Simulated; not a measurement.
Input (CCSD(T)/aug-cc-pVDZ):

Input:
```yaml
crystal:
  periodic: [false, false, false]
  atoms:
    - {symbol: F, position_ang: [0.09702274, -0.21372001, -0.65924507]}
    - {symbol: F, position_ang: [1.90222738, -0.51284677, 0.82747112]}
    - {symbol: H, position_ang: [1.11828981, -0.37846213, 0.19861246]}
    - {symbol: F, position_ang: [-2.00182361, 0.73223562, -0.15073984]}
    - {symbol: H, position_ang: [-1.09512840, 0.32744259, -0.35598838]}
basis:
  gaussian:
    orbitals: aug-cc-pVDZ
total_charge: -1
magnetization: {spin_polarized: false}
correlation: {method: ccsd_t, electrons: outside_noble_gas}
output: {forces: true}
```

Output:

```
Functional definition: HF
integrals: 0.08 GiB planned
793 factors; integrals over basis functions are off by at most 1.1e-3 eV
mean field: 0.20 GiB planned
mean field evaluation 1: about -8152.0769 eV, gradient 1.5e1 eV
mean field evaluation 2: about -8152.0778 eV, gradient 1.5e1 eV
mean field evaluation 4: about -8152.5759 eV, gradient 1.8e0 eV
mean field evaluation 8: about -8152.5821 eV, gradient 7.4e-5 eV
mean field evaluation 16: about -8152.5815 eV, gradient 4.2e-1 eV
mean field -8152.58206074 eV, -299.6018647135 hartree, gradient 1.0e-6 eV, S^2 0.000000; 0 other end points of the search recorded, 0 dependent functions left out
3 core orbitals not correlated
reference -8152.58206074 eV, -299.6018647135 hartree; 12, 12 occupied and 72, 72 virtual orbitals, 793 factors
densities: 0.40 GiB planned
second order -18.79778584 eV of doubles, -0.00000000 eV of singles
coupled cluster: 0.29 GiB planned
cycle   1  -18.43021364 eV  change    3.7e-1 eV  update   1.1e-1
cycle   2  -18.81223981 eV  change   -3.8e-1 eV  update   2.9e-2
cycle   3  -18.90357239 eV  change   -9.1e-2 eV  update   1.4e-2
cycle   4  -18.89549380 eV  change    8.1e-3 eV  update   2.4e-3
cycle   5  -18.89145377 eV  change    4.0e-3 eV  update   9.9e-4
cycle   6  -18.89159371 eV  change   -1.4e-4 eV  update   2.7e-4
cycle   7  -18.89170827 eV  change   -1.1e-4 eV  update   1.0e-4
cycle   8  -18.89164881 eV  change    5.9e-5 eV  update   2.9e-5
cycle   9  -18.89163148 eV  change    1.7e-5 eV  update   1.1e-5
perturbative correction -0.43078401 eV, -0.0158310204 hartree
the calculation of the forces begins
Total energy: -8171.90447622 eV, -300.3119503854 hartree
Atom 0 at     0.097023    -0.213720    -0.659245 Å, force     0.015301    -0.033705    -0.103966 eV/Å
Atom 1 at     1.902227    -0.512847     0.827471 Å, force    -0.070026     0.009262    -0.066427 eV/Å
Atom 2 at     1.118290    -0.378462     0.198612 Å, force     0.167193    -0.025839     0.144674 eV/Å
Atom 3 at    -2.001824     0.732236    -0.150740 Å, force     0.083902    -0.039829    -0.027858 eV/Å
Atom 4 at    -1.095128     0.327443    -0.355988 Å, force    -0.196371     0.090110     0.053578 eV/Å
Dipole moment:     0.003330    -0.007335    -0.022625 e Å
```
